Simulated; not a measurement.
Ru, configuration [Kr] 4d7 5s1 (the NIST ground configuration). Method: non-relativistic Kohn-Sham, LDA (Slater exchange, Perdew-Wang correlation), spin-polarised, spherical densities, point nucleus; open shells are filled with parallel spins first (spin-orbit coupling, left out, can overturn this in heavy ions); relativity is left out, which matters for an element this heavy; computed with a radial shooting solver on a logarithmic mesh with Libxc functionals.

Normalised radial functions P(r) = r R(r), r in bohr:

r,4p up,4p down,5s up
0.00432,0.0065,0.0065,0.0327
0.005809,0.0113,0.0113,0.0410
0.007747,0.0192,0.0193,0.0498
0.01042,0.0328,0.0329,0.0586
0.014,0.0547,0.0549,0.0652
0.01883,0.0888,0.0892,0.0665
0.02531,0.1388,0.1393,0.0582
0.03376,0.2038,0.2046,0.0363
0.04539,0.2814,0.2824,-0.0026
0.06103,0.3489,0.3501,-0.0534
0.08205,0.3648,0.3661,-0.0991
0.1103,0.2735,0.2744,-0.1100
0.1483,0.0394,0.0394,-0.0578
0.1978,-0.2815,-0.2827,0.0490
0.266,-0.5405,-0.5424,0.1531
0.3576,-0.4991,-0.5003,0.1519
0.4808,-0.0596,-0.0582,0.0014
0.6464,0.5793,0.5831,-0.2014
0.869,1.0166,1.0191,-0.2659
1.159,1.0049,1.0041,-0.0952
1.558,0.6660,0.6636,0.2277
2.095,0.3029,0.3015,0.5055
2.817,0.0915,0.0914,0.6031
3.787,0.0168,0.0171,0.5095
5.092,0.0016,0.0017,0.3136
6.791,0.0001,0.0001,0.1389
9.13,0.0000,0.0000,0.0394
12.28,0.0000,0.0000,0.0066

4p up: eigenvalue -46.033 eV, 2 radial nodes at r = 0.154, 0.495 bohr, <r> = 1.14 bohr, 90 % of the charge inside 1.70 bohr. 4p down: eigenvalue -44.161 eV, 2 radial nodes at r = 0.154, 0.495 bohr, <r> = 1.14 bohr, 90 % of the charge inside 1.69 bohr. 5s up: eigenvalue -4.585 eV, 4 radial nodes at r = 0.0447, 0.175, 0.482, 1.27 bohr, <r> = 3.40 bohr, 90 % of the charge inside 5.12 bohr.

The run behind this took 0.16 s on one thread (processor not recorded).
